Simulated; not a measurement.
`CC(C)N(C)[SiH2]Cl` + `[OH][Ti]([OH])([OH])[OH]` → `CC(C)[O][Ti]([OH])([OH])[OH]` + `CN[SiH2]Cl`  (substitution at a C–N bond)

Isolated molecules relaxed with PBE0-D4/def2-TZVP; ΔE leaves out vibrations. CBS: MP2 limit from def2 TZ/QZ plus the TZ coupled-cluster correction, frozen cores. DFT in def2-TZVPP. For Ti outer-core shells are correlated without core-valence functions, which leaves a few kJ/mol of doubt a bond. Scalar relativity is left out up to krypton. One conformer a species, not always the lowest.

(1) Is it downhill or uphill in electronic energy at CCSD(T)/CBS, and by how much? (An estimate is asked.)

(2) What do these levels give: r2SCAN-D4, ωB97M-V, r2SCAN, CAM-B3LYP, HF/def2-SVP, CCSD/def2-SVP? (An estimate is asked.)

Largest T1 diagnostic among the species: 0.024, so the coupled-cluster value is less sure than usual.

Results:

(1) The program gave: Nearly level: ΔE = -0.02 eV.

(2) Computed: r2SCAN-D4 -0.05, ωB97M-V 0.01, r2SCAN -0.06, CAM-B3LYP -0.09, HF/def2-SVP -0.25, CCSD/def2-SVP -0.12 eV.

In def2-TZVPP, CCSD(T) changes the Hartree–Fock value by +0.15 eV (the triples alone add +0.00 eV) and MP2 changes it by +0.21 eV. The D4 term adds +0.08 eV with B3LYP and +0.05 eV with PBE0; it sums over pairs of atoms, weighted by their polarisabilities, and B3LYP, whose exchange is more repulsive, gets the larger term. At CCSD(T), def2-SVP lies −0.10 eV from the extrapolated value and def2-TZVPP +0.00 eV.

B3LYP here is the variant with VWN-RPA as its local correlation; programs differ in this.

Wall times of runs on species here (9 to 19 atoms): PBE0-D4/def2-TZVPP single point (4 runs), 2.6 to 6.5 s each on 2 to 4 threads, plus one NVIDIA H100 GPU for 2 of the runs; PBE0-D4/def2-TZVP vibrational analysis (2 runs), 2.1 to 2.5 min each on 2 to 4 threads. They ran on AMD EPYC 7R13 or Arm Neoverse V2 (where recorded). Some hosts and some GPUs were shared, and the program was a development build.
